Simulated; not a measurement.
Reaction (formal exchange of groups at the Si–O bond): `C#C[SiH](OC)OC` + `N=CCl` → `C#C[SiH](Cl)OC` + `COC=N`

Computed with an electronic-structure code on PBE0-D4/def2-TZVP structures; ΔE is electronic, products minus reactants. CBS: MP2 limit from def2 TZ/QZ plus the TZ coupled-cluster correction, frozen cores. This one scheme is used for every species. DFT in def2-TZVPP. Each species was taken in one conformer, which may not be the lowest.

```
             level  ΔE (kcal/mol)  difference from CCSD(T)/CBS
            PBE-D4          -12.6                         -1.5
         r2SCAN-D4          -12.6                         -1.5
           ωB97M-V          -11.9                         -0.8
            B2PLYP          -11.4                         -0.3
               PBE          -12.7                         -1.6
            r2SCAN          -12.7                         -1.6
    MP2/def2-TZVPP          -11.8                         -0.7
   CCSD/def2-TZVPP          -10.8                          0.3
CCSD(T)/def2-TZVPP          -11.0                          0.1
    CCSD/CBS(def2)          -11.0                          0.1
       CCSD(T)/CBS          -11.1                            0
```

Largest T1 diagnostic among the species: 0.014.

CCSD(T)/CBS has its own doubt, a few kJ/mol and more with outer-core shells, so smaller differences from it don't rank the levels.

Wall-clock times of runs on species here (5 to 15 atoms): PBE-D4/def2-TZVPP single point (4 runs), 1.1 to 9 s each on 2 threads, plus one NVIDIA H100 GPU for 2 of the runs; PBE0-D4/def2-TZVP vibrational analysis (3 runs), 28 s to 2.8 min each on 2 to 4 threads. They ran on AMD EPYC 7R13 or Arm Neoverse V1 (where recorded). Some hosts and some GPUs were shared, so the times are rough. The program was a development build.
